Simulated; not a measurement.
C2H8OSSi can be A, `CSC(O)[SiH3]`, or B, `[SiH3]COCS`.

Gas-phase electronic energies from the program, PBE0-D4/def2-TZVP geometries. CCSD(T)/CBS adds triple-zeta CCSD(T) − MP2 to the extrapolated MP2 energy (def2 sets, frozen cores). DFT in def2-TZVPP. B3LYP here is the variant with VWN-RPA as its local correlation; programs differ in this. Each species was taken in one conformer, which may not be the lowest.

A:

```xyz
13

C    -1.143    2.086    0.099
S    -0.129    0.913    1.013
C     0.085   -0.361   -0.214
O    -1.140   -1.058   -0.412
Si    1.481   -1.509    0.388
H    -2.065    1.609   -0.231
H    -0.599    2.492   -0.755
H    -1.387    2.899    0.784
H     0.402    0.130   -1.146
H    -1.000   -1.725   -1.092
H     1.420   -2.740   -0.450
H     1.272   -1.874    1.810
H     2.805   -0.862    0.206
```

B:

```xyz
13

Si    0.7140   -1.3841    1.5982
C     0.0593    0.1313    0.6857
O    -0.4866   -0.2826   -0.5522
C    -0.9874    0.7552   -1.3299
S     0.2587    1.8966   -2.0052
H     1.2680   -0.9305    2.9022
H     1.7878   -2.0369    0.8072
H    -0.3808   -2.3572    1.8443
H    -0.7056    0.6389    1.2936
H     0.8729    0.8523    0.5261
H    -1.5370    0.2992   -2.1518
H    -1.6658    1.3988   -0.7552
H     0.8026    1.0190   -2.8632
```

Question: Which isomer does CCSD(T)/CBS put lower? Give the gap. (Estimate.)

Answer: the program gave: A, by 6.8 kcal/mol.

Question: Give E(B) − E(A) in kcal/mol with HF/def2-TZVPP, B2PLYP, B3LYP-D4, ωB97M-V, PBE-D4, CCSD(T)/def2-TZVPP, B3LYP. (Estimate.)

Answer: Computed: HF/def2-TZVPP 2.7, B2PLYP 5.2, B3LYP-D4 5.2, ωB97M-V 6.1, PBE-D4 6.4, CCSD(T)/def2-TZVPP 5.4, B3LYP 4.2. None reverses the order clearly.

Largest T1 diagnostic: 0.012.

In def2-TZVPP, CCSD(T) changes the Hartree–Fock value by +2.8 kcal/mol (the triples alone add +0.4 kcal/mol) and MP2 changes it by +4.5 kcal/mol. The D4 term adds +0.9 kcal/mol with B3LYP and +0.4 kcal/mol with PBE0; it sums over pairs of atoms, weighted by their polarisabilities, and B3LYP, whose exchange is more repulsive, gets the larger term.

Wall-clock times of runs on species here (13 atoms): PBE-D4/def2-TZVPP single point (2 runs), 2.6 to 2.9 s each; PBE0-D4/def2-TZVPP single point (2 runs), 3.2 to 3.7 s each; B97M-V/def2-TZVPP single point, 11 s; wB97M-V/def2-TZVPP single point (2 runs), 12 to 13 s each; PBE0-D4/def2-TZVP vibrational analysis, 3.3 min; CCSD(T)/def2-TZVPP single point (2 runs), 3.7 to 3.9 min each. They ran on 4 threads of Arm Neoverse V2. The hosts were shared with other jobs. The program was a development build.
